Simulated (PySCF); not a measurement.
PySCF input:

```python
from pyscf import gto, scf, dft

mol = gto.M(
    atom='''
    C    -1.95105108    0.13248936   -0.04399183
    C    -0.50694792    0.29325068    0.31313964
    C     0.50694792   -0.29325068   -0.31313964
    C     1.95105108   -0.13248936    0.04399183
    H    -2.07809854   -0.53645292   -0.89653654
    H    -2.40593983    1.09501804   -0.29633442
    H    -2.52350439   -0.27380771    0.79522323
    H    -0.28987359    0.94664166    1.15587905
    H     0.28987359   -0.94664166   -1.15587905
    H     2.07809854    0.53645292    0.89653654
    H     2.52350439    0.27380771   -0.79522323
    H     2.40593983   -1.09501804    0.29633442
    ''',
    basis='def2-tzvpd',
    charge=0,
    spin=0,
    verbose=4,
)

mf = dft.RKS(mol, xc='m062x').density_fit(auxbasis='def2-universal-jkfit')
mf.grids.level = 4
mf.conv_tol = 1e-9
mf.max_cycle = 100
mf.max_memory = 1500
mf.kernel()
if not mf.converged:
    mf = mf.newton()
    mf.kernel(mf.make_rdm1())
mf.analyze()
```

What final total energy does it print?

-157.19553 Eh (M06-2X/def2-TZVPD).
